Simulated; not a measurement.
Values are calculated unless marked as measured or tabulated.
Xe2+, configuration [Kr] 4d10 5s2 5p4.

Code: a radial shooting solver on a logarithmic mesh with Libxc functionals. Model: scalar-relativistic Kohn-Sham, PBE, spin-polarised, spherical densities, finite nucleus; open shells are filled with parallel spins first (spin-orbit coupling, left out, can overturn this in heavy ions); Fermi nuclear charge, rms radius 4.7859 fm.

Energy parts (hartree):
part                        energy
total                  -7445.80758
kinetic                 7829.61116
electron-nucleus      -17981.18554
Hartree                 2891.69510
exchange-correlation    -185.92830

Orbitals (lengths in bohr, moments of r in powers of bohr; <r^-3> diverges for s and p1/2; r(90%) holds 90 % of the orbital's charge):
\begin{tabular}{lrrrrrr}
orbital & occ. & eigenvalue (hartree) & r(90%) & <r^2> & <r^-3> & <1/r> \\ \hline
1s up & 1 & -1263.887 & 0.0480 & 0.0009638 & - & 58.10 \\
1s down & 1 & -1263.884 & 0.0480 & 0.0009638 & - & 58.10 \\
2s up & 1 & -197.3704 & 0.177 & 0.01549 & - & 13.33 \\
2s down & 1 & -197.3689 & 0.177 & 0.01549 & - & 13.33 \\
2p up & 3 & -177.1873 & 0.163 & 0.01228 & 6169 & 12.73 \\
2p down & 3 & -177.1846 & 0.163 & 0.01228 & 6169 & 12.73 \\
3s up & 1 & -40.99798 & 0.450 & 0.1073 & - & 4.792 \\
3s down & 1 & -40.99524 & 0.450 & 0.1073 & - & 4.792 \\
3p up & 3 & -34.47860 & 0.456 & 0.1074 & 1191 & 4.553 \\
3p down & 3 & -34.47546 & 0.456 & 0.1074 & 1191 & 4.553 \\
3d up & 5 & -24.80956 & 0.441 & 0.09327 & 164.0 & 4.311 \\
3d down & 5 & -24.80655 & 0.441 & 0.09326 & 164.0 & 4.311 \\
4s up & 1 & -8.04146 & 1.03 & 0.5798 & - & 1.952 \\
4s down & 1 & -8.03498 & 1.03 & 0.5796 & - & 1.951 \\
4p up & 3 & -5.97649 & 1.12 & 0.6657 & 238.1 & 1.791 \\
4p down & 3 & -5.96981 & 1.12 & 0.6648 & 238.1 & 1.791 \\
4d up & 5 & -2.96616 & 1.33 & 0.8953 & 25.32 & 1.514 \\
4d down & 5 & -2.95617 & 1.32 & 0.8884 & 25.42 & 1.517 \\
5s up & 1 & -1.46965 & 2.57 & 3.584 & - & 0.7303 \\
5s down & 1 & -1.41088 & 2.57 & 3.574 & - & 0.7350 \\
5p up & 3 & -1.00488 & 3.03 & 4.897 & 29.78 & 0.6185 \\
5p down & 1 & -0.94395 & 3.07 & 4.985 & 29.78 & 0.6165 \\
\end{tabular}

The highest occupied level is 5p down at -25.686 eV. Spin moment in Bohr magnetons: 2. The electron density at the nucleus is 2.807e+05 e/bohr^3 (large components only). The spin density at the nucleus is -2.001 e/bohr^3 (1s -0.404, 2s 0.109, 3s 0.081, 4s 0.295, 5s -2.083). Summed over all electrons, <r^2> = 42.80 bohr^2, which gives a Langevin (diamagnetic) susceptibility term of -33.9 x 10^-6 cm^3/mol. The density falls to 0.001 e/bohr^3 at r = 3.86 bohr. For comparison, the ionisation energy in NIST's Atomic Spectra Database is 31.05 eV (semi-empirical). In exact Kohn-Sham theory the highest level is minus the ionisation energy, but local and semilocal functionals leave it too shallow, through self-interaction and a potential that decays too fast; potentials with the right tail come closer.

The run behind this took 0.22 s of wall time on one thread (processor not recorded).
